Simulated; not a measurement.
Neutral cerium, configuration [Xe] 4f1 5d0.75 6s2 6p0.25 (fractional occupations, a model configuration).

All-electron calculation, scalar-relativistic Kohn-Sham, PBE, spin-unpolarised, spherical densities, point nucleus. Program: a radial shooting solver on a logarithmic mesh with Libxc functionals.

Energy parts (hartree):
part                       energy
total                  -8860.4395
kinetic                 9391.7004
electron-nucleus      -21461.5351
Hartree                 3418.5588
exchange-correlation    -209.1635

Orbitals (lengths in bohr, moments of r in powers of bohr):
orbital  occ.  eigenvalue (hartree)   <1/r>
1s          2             -1479.969   63.35
2s          2             -236.9876   14.60
2p          6             -212.2405   13.83
3s          2             -51.05354   5.300
3p          6             -43.18426   5.018
3d         10             -32.00998   4.760
4s          2             -10.35270   2.211
4p          6              -7.78422   2.039
4d         10              -4.08822   1.778
4f          1              -0.22516   1.210
5s          2              -1.51893  0.8730
5p          6              -0.87930  0.7450
5d       0.75              -0.13088  0.4585
6s          2              -0.14920  0.2936
6p       0.25              -0.05764  0.2162

The highest occupied level is 6p at -1.568 eV. Summed over all electrons, <r^2> = 98.16 bohr^2, which gives a Langevin (diamagnetic) susceptibility term of -77.7 x 10^-6 cm^3/mol. The density falls to 0.001 e/bohr^3 at r = 5.51 bohr.

The calculation behind this needed 0.24 s (wall time) on one thread (processor not recorded).
